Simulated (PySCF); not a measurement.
CHO, charge +1, singlet, geometry from GFN2-xTB (a state made from the parent by changing its charge). Base run: PySCF with R2SCAN/cc-pVTZ.

Input for PySCF:
```python
from pyscf import gto, scf, dft

mol = gto.M(
    atom='''
C    -0.000000   -0.000000   -0.508461
O     0.000000    0.000000    0.582131
H    -0.000000   -0.000000   -1.606281
''',
    basis='cc-pvtz',
    charge=1,
    spin=0,
    verbose=5,
)

mf = dft.RKS(mol)
mf.xc = 'r2scan'
mf.kernel()
mf.analyze()
```

The base run was repeated with changes; each row names its change, and settings that it needs were set with it.

| change | E (Eh) | HOMO (eV) | HOMO-LUMO gap (eV) | core-seconds (rough) |
|---|---|---|---|---|
| base | -113.53015 | -21.69 | 10.72 | 3 |
| functional = pw91,pw91 | -113.55193 | -21.41 | 10.02 | 2 |
| functional = b3lyp5 | -113.53933 | -22.60 | 12.38 | 3 |
| functional = hse06 | -113.47262 | -22.59 | 12.23 | 5 |
| functional = wb97x | -113.56201 | -25.57 | 18.22 | 4 |
| functional = lda,vwn | -112.69384 | -21.57 | 10.01 | 2 |
| functional = m06l | -113.57884 | -21.55 | 10.68 | 3 |
| functional = tpssh | -113.59342 | -22.03 | 11.49 | 4 |
| functional = hf | -113.01226 | -26.91 | 21.72 | 1 |
| functional = camb3lyp | -113.54492 | -24.54 | 15.87 | 4 |
| functional = pbe; dispersion = d3zero | -113.46536 | -21.35 | 10.04 | 2 |
| functional = b97m_v | -113.56791 | -21.69 | 10.81 | 20 |
| functional = x3lyp | -113.54881 | -22.77 | 12.58 | 2 |

Totals shift with the method and basis; they matter in differences.
